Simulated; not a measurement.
Reactions of CH7ClSSi2, SMILES `[SiH3]SC[SiH2]Cl`.

Computed with an electronic-structure code on PBE0-D4/def2-TZVP structures; ΔE is electronic, products minus reactants. CCSD(T)/CBS is the MP2 limit (def2-TZVPP, def2-QZVPP) plus CCSD(T) − MP2 in def2-TZVPP, frozen cores. This one scheme is used for every species. Double bonds are as drawn, so ΔE can hold a change between cis and trans. DFT in def2-TZVPP. Each species was taken in one conformer, which may not be the lowest.

```json
{"reaction": "`[SiH3]SC[SiH2]Cl` + NH₃ → `NC[SiH2]Cl` + `[SiH3]S`", "CCSD/CBS(def2) (kJ/mol)": "30", "B2PLYP (kJ/mol)": "25"}
{"reaction": "`[SiH3]SC[SiH2]Cl` + BH₃ → `B[SiH2]CS[SiH3]` + HCl", "CCSD/CBS(def2) (kJ/mol)": "118", "B2PLYP (kJ/mol)": "119"}
{"reaction": "`[SiH3]SC[SiH2]Cl` + `N=CO` → `O/C=N/[SiH2]Cl` + `CS[SiH3]`", "CCSD/CBS(def2) (kJ/mol)": "-68", "B2PLYP (kJ/mol)": "-76"}
{"reaction": "`[SiH3]SC[SiH2]Cl` + `O=CO` → `O=COC[SiH2]Cl` + `[SiH3]S`", "CCSD/CBS(def2) (kJ/mol)": "41", "B2PLYP (kJ/mol)": "36"}
{"reaction": "`[SiH3]SC[SiH2]Cl` + `CC=N` → `C/C=N\\[SiH2]Cl` + `CS[SiH3]`", "CCSD/CBS(def2) (kJ/mol)": "-50", "B2PLYP (kJ/mol)": "-58"}
{"reaction": "`[SiH3]SC[SiH2]Cl` + H₂S → `S[SiH2]Cl` + `CS[SiH3]`", "CCSD/CBS(def2) (kJ/mol)": "-63", "B2PLYP (kJ/mol)": "-68"}
{"reaction": "`[SiH3]SC[SiH2]Cl` + `BNCC` → `BN(CC)[SiH2]Cl` + `CS[SiH3]`", "CCSD/CBS(def2) (kJ/mol)": "-52", "B2PLYP (kJ/mol)": "-52"}
{"reaction": "`[SiH3]SC[SiH2]Cl` + H₂S → `[SiH3]SCS` + `[SiH3]Cl`", "CCSD/CBS(def2) (kJ/mol)": "50", "B2PLYP (kJ/mol)": "46"}
{"reaction": "`[SiH3]SC[SiH2]Cl` + `CNC(C)C` → `CC(C)N(C)[SiH2]Cl` + `CS[SiH3]`", "CCSD/CBS(def2) (kJ/mol)": "-69", "B2PLYP (kJ/mol)": "-71"}
```

Problem. Give the CCSD(T)/CBS values in the same order. (Estimate.)

Solution. The calculation gave: 34, 118, -66, 43, -49, -62, -51, 50, -69 kJ/mol.

Largest T1 diagnostic: 0.016, for `O=CO`.

Wall times of runs on species here (2 to 19 atoms): PBE0-D4/def2-TZVPP single point (22 runs), 0.2 to 6 s each on 2 to 4 threads, plus one NVIDIA H100 GPU for 2 of the runs; PBE0-D4/def2-TZVP vibrational analysis (17 runs), 1.5 s to 4.7 min each on 2 to 4 threads. They ran on various AMD EPYC, Arm Neoverse and Intel Xeon processors (where recorded). Some hosts and some GPUs were shared, so the times are rough. The program was a development build.
